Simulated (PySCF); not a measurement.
FH5InNO2, neutral, multiplicity 1. Atoms are numbered in the order given.

```xyz
10

In    -0.0541     0.0952     0.1847
F      1.8072     0.7003    -0.2870
O     -0.2320    -1.5587     1.3440
H     -0.6927    -1.3234     2.1718
O     -1.4901     1.5143    -0.0521
H     -1.0261     2.3627    -0.1965
N      0.1557    -1.1151    -1.7919
H     -0.4649    -0.8877    -2.5783
H      0.1355    -2.1302    -1.6283
H      1.1192    -0.8307    -2.0265
```
Charge 0, spin multiplicity 1.

Geometry optimised at PBE-D3(BJ)/def2-SVP. The structure was generated by enumeration; whether it is a known compound was not checked. The def2 effective core potentials stand for the cores of In; spin–orbit coupling is left out. One conformer was computed; it need not be the lowest.

All values below come from PySCF 2.14.0 with PBE-D3(BJ)/def2-SVP.

Frequencies are harmonic and unscaled.

```
mode  ν (cm⁻¹)  IR (km/mol)  moving atoms (share of kinetic energy)
----  --------  -----------  --------------------------------------
1           47          6.0          N 28 %, O 27 %, H 24 %, F 15 %
2           66          7.1          O 34 %, N 31 %, H 19 %, F 10 %
3           99         23.6                 O 53 %, H 29 %, In 11 %
4          113         16.5                 F 44 %, O 38 %, In 12 %
5          141         82.6          O 35 %, H 34 %, F 17 %, In 9 %
6          152         37.8         H 42 %, O 27 %, In 15 %, F 14 %
7          191          1.1                                  H 96 %
8          230         75.8                                  H 93 %
9          327         18.9                 N 67 %, H 20 %, In 12 %
10         530         21.7                  H 45 %, O 27 %, F 20 %
11         533          9.4                  F 40 %, H 36 %, O 15 %
12         547         23.6                  O 44 %, H 29 %, F 14 %
13         579         72.2  H 44 %, O 26 %, In 11 %, F 10 %, N 8 %
14         585        101.5                 O 63 %, In 17 %, H 13 %
15         822         66.2                                  H 93 %
16         835         73.0                                  H 93 %
17        1068        162.9                          H 82 %, N 18 %
18        1555         24.5                                  H 95 %
19        1581         18.6                                  H 95 %
20        3373         15.8                                  H 98 %
21        3505         55.6                           H 92 %, N 8 %
22        3537         44.2                           H 92 %, N 8 %
23        3697         32.5                                  H 94 %
24        3719         33.3                                  H 94 %
```
